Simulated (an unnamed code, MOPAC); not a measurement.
Si29H27(OH)9 nanodot, groups spread as far apart as possible, neutral singlet in the gas phase. 

Z-matrix (Å, degrees):
```
Si
Si 1 2.3057
Si 1 2.3082 2 102.94
Si 1 2.3167 2 106.87 3 112.16
Si 2 2.3246 1 110.51 3 -179.46
O 5 1.7480 2 97.89 1 -178.54
H 6 0.9764 5 116.32 2 -179.54
H 6 2.0181 7 120.29 5 -131.37
O 8 0.9852 6 161.98 7 171.43
Si 9 1.6965 8 111.49 6 -24.96
Si 3 2.3326 1 112.59 2 -61.44
O 11 1.7507 3 96.80 1 179.44
H 12 0.9765 11 115.86 3 178.75
H 12 1.9734 13 120.29 11 -136.45
O 14 0.9861 12 160.12 13 177.60
Si 15 1.6960 14 110.74 12 -31.77
Si 1 2.3350 2 113.57 5 60.15
Si 4 2.3419 1 108.20 2 -171.41
O 18 1.7282 4 100.58 1 171.77
H 19 0.9755 18 114.95 4 -169.20
H 19 1.9946 20 120.66 18 -137.25
O 21 0.9878 19 161.84 20 144.68
Si 22 1.6945 21 110.36 19 -12.09
Si 3 2.3465 1 111.07 2 -177.53
O 24 1.6945 3 107.59 1 171.35
H 25 0.9829 24 110.82 3 -17.74
Si 2 2.3512 1 112.06 3 65.34
O 27 1.6949 2 106.84 1 170.80
H 28 0.9832 27 110.98 2 -23.63
Si 17 2.3538 1 106.01 2 -57.77
O 30 1.7010 17 106.03 1 178.56
H 31 0.9750 30 114.19 17 175.95
Si 23 2.3553 22 114.60 21 155.97
H 33 1.5045 23 112.42 22 -44.67
H 33 1.5112 34 107.75 23 -120.94
Si 16 2.3559 15 114.03 14 154.49
H 36 1.5040 16 113.11 15 -46.40
H 36 1.5113 37 107.81 16 -120.59
Si 10 2.3566 9 114.56 8 146.37
H 39 1.5045 10 112.01 9 -46.29
H 39 1.5110 40 107.81 10 -121.22
Si 11 2.3577 12 115.06 13 62.46
H 42 1.5036 11 112.24 12 37.30
H 42 1.5119 43 108.09 11 121.92
Si 4 2.3583 1 106.04 2 65.98
H 45 1.5100 4 111.93 1 176.46
Si 18 2.3611 19 118.28 20 70.69
H 47 1.5038 18 113.47 19 48.50
H 47 1.5119 48 108.03 18 122.83
Si 5 2.3617 6 116.43 7 59.74
H 50 1.5043 5 113.45 6 36.13
H 50 1.5146 51 107.09 5 120.06
Si 17 2.3617 1 106.05 2 -177.28
H 53 1.5108 17 109.74 1 174.87
Si 17 2.3630 1 106.68 2 61.63
H 55 1.5104 17 109.93 1 178.97
Si 53 2.3630 54 108.45 47 114.15
H 57 1.5046 53 109.48 54 50.14
H 57 1.5117 58 107.54 43 -148.06
Si 45 2.3647 46 108.88 4 124.71
H 60 1.5044 45 112.25 46 -55.08
H 60 1.5136 61 107.42 48 -160.90
Si 55 2.3651 56 108.52 42 111.16
H 63 1.5044 55 110.31 56 52.35
H 63 1.5121 64 107.42 51 -161.64
Si 5 2.3656 6 115.88 7 -61.32
H 66 1.5033 5 112.26 6 -36.17
H 66 1.5123 67 107.90 34 165.38
Si 24 2.3688 25 115.34 26 -137.78
H 69 1.5047 24 113.98 25 45.98
H 69 1.5137 70 107.17 37 -174.43
Si 27 2.3763 28 113.56 29 -147.62
H 72 1.5038 27 114.37 28 47.92
H 72 1.5119 73 107.96 40 175.01
```
Charge 0, spin multiplicity 1.

All levels are single points at this geometry (PBE-D3(BJ)/def2-SVP); Pople sets use spherical d functions. Orbital energies aren't observables, and empty levels follow the basis.

PM7 in MOPAC gives HOMO (eV) = -9.59.

**Question.** Estimate the HOMO (eV) from each of these levels: PBE-D3(BJ)/def2-SVP in the unnamed code; PBE0-D3(BJ)/def2-SVP in the unnamed code; AM1 in MOPAC; PM3 in MOPAC; PM6 in MOPAC.

**Answer.** 
```csv
level,HOMO (eV)
PBE-D3(BJ)/def2-SVP in the unnamed code,-5.52
PBE0-D3(BJ)/def2-SVP in the unnamed code,-6.63
AM1 in MOPAC,-9.59
PM3 in MOPAC,-8.11
PM6 in MOPAC,-7.58
```
